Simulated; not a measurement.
Spin states of CSi ([Si]=[C]). Each multiplicity (1, 5) was relaxed separately, from its own r2SCANh/def2-TZVP geometry; that of the singlet:

```xyz
2

Si     0.8546    -0.0270    -0.0203
C     -0.8546     0.0270     0.0203
```

Charge 0. Energies are electronic, without zero-point terms. Runs at multiplicity 3 are not shown (unconverged, doubtful or too high), so this orders the listed states alone. The multiplicity alone is fixed; the spatial state is the one that the search reached.

Results with frozen-core CCSD(T)/def2-TZVP (restricted for the singlet, unrestricted otherwise):

```
state    ΔE (kcal/mol)  <S²> of the reference  point group     bonding  Hessian
-------  -------------  ---------------------  -----------  ----------  -------
singlet            0.0                   0.00          C∞v  same bonds  minimum
quintet           16.1                   6.02          C∞v  same bonds  minimum
```

- singlet: Bond lengths (Å): Si1–C2 1.841.
- quintet: Bonds (Å): Si1–C2 1.950.

singlet: The log notes that the restricted HF determinant, a minimum among restricted ones, is lowered by spin polarisation, as is common in HF with low-lying triplets, stretched bonds or diradicals.
singlet: A triplet lies lower and the symmetry allows degenerate orbitals, so this restricted singlet may rest on one determinant of a state that needs two.
quintet: The T1 diagnostic is 0.047, a warning sign for a single-reference method.
